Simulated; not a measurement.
Saddle point of C$_{2}$H$_{8}$AlFO, closed shell (C₂H₆AlF ([CH3][Al]([CH3])[F]) + H₂O → CH₄AlFO ([CH3][Al]([OH])[F]) + CH₄; bonds formed: C2–H5; dative contacts that become bonds: Al1–O6; bonds broken: Al1–C2, H5–O6), PBE0-D4/def2-TZVP structure:

```xyz
13
angstrom
Al -0.6171 -0.1811 0.0929
C 1.3489 -0.2732 0.8538
C -0.7263 -0.2144 -1.8398
F -1.6037 -1.1672 1.0032
H 0.4205 0.8464 1.1374
O -0.5813 1.4707 0.9466
H 2.0522 -0.0479 0.0498
H 1.8239 0.0187 1.7973
H 1.2589 -1.3653 0.9396
H -0.1163 0.5708 -2.2946
H -1.7565 -0.0709 -2.1786
H -0.3872 -1.1720 -2.2456
H -1.1159 1.5854 1.7381
```

Energies are electronic, without zero-point energy. Barriers and step energies count from the start structure reached by relaxing down the imaginary mode; all methods use the PBE0-D4 structures, on which another method's saddle can fall below an end. Basis: def2-TZVPP, with def2-QZVPP for the basis limit; cores frozen in the correlated methods. B3LYP uses VWN-RPA correlation. Extrapolation: Hartree–Fock as exp(−7.88 √X), correlation as X^−2.97.

| method | barrier (eV) | step energy (eV) |
| --- | --- | --- |
| SPW92 | 0.395 | -0.548 |
| PBE-D4 | 0.572 | -0.698 |
| BLYP-D4 | 0.673 | -0.834 |
| r2SCAN-D4 | 0.634 | -0.716 |
| B97M-V | 0.808 | -0.743 |
| PBE0-D4 | 0.702 | -0.660 |
| B3LYP-D4 | ? | -0.790 |
| r2SCAN0-D4 | 0.735 | -0.684 |
| BHLYP-D4 | 0.926 | -0.761 |
| CAM-B3LYP-D4 | ? | -0.755 |
| wB97X-V | 0.807 | -0.710 |
| wB97M-V | 0.808 | -0.698 |
| B2PLYP | 0.797 | -0.782 |
| PBE-QIDH | 0.785 | -0.670 |
| RPA on PBE | ? | -0.722 |
| HF | 1.265 | -0.826 |
| MP2 | 0.770 | -0.747 |
| CCSD | 0.916 | -0.728 |
| CCSD(T) | 0.844 | -0.716 |

**Question.** Fill in the withheld barriers. (To be estimated.)

**Answer.** The calculation gives: B3LYP-D4 0.766; RPA on PBE 0.835; CAM-B3LYP-D4 0.789 eV. Each is the energy of the saddle less that of the start structure, by the same method.

For comparison, the barrier by CCSD(T) at an estimated basis limit (MP2 extrapolated from triple and quadruple zeta, plus CCSD(T) − MP2 in triple zeta) is 0.838 eV.

The T1 diagnostic stays at or below 0.012.

The step is the kind of ligand exchange by which a precursor binds to a hydroxyl group, or is hydrolysed, in atomic layer deposition of oxides.

Labels in which every atom is bracketed show which atoms are joined, not bond orders.

For scale, one of the runs: CCSD(T)/def2-TZVPP, 278 basis functions, launched by `dft run in.yaml --threads 8 --pin off --events-out ev --progress --plain --max-ram 19148MiB`. The run took 2.7 min on 8 CPU threads of an Arm Neoverse V1 (shared host), with 8 GiB of host memory at its peak.
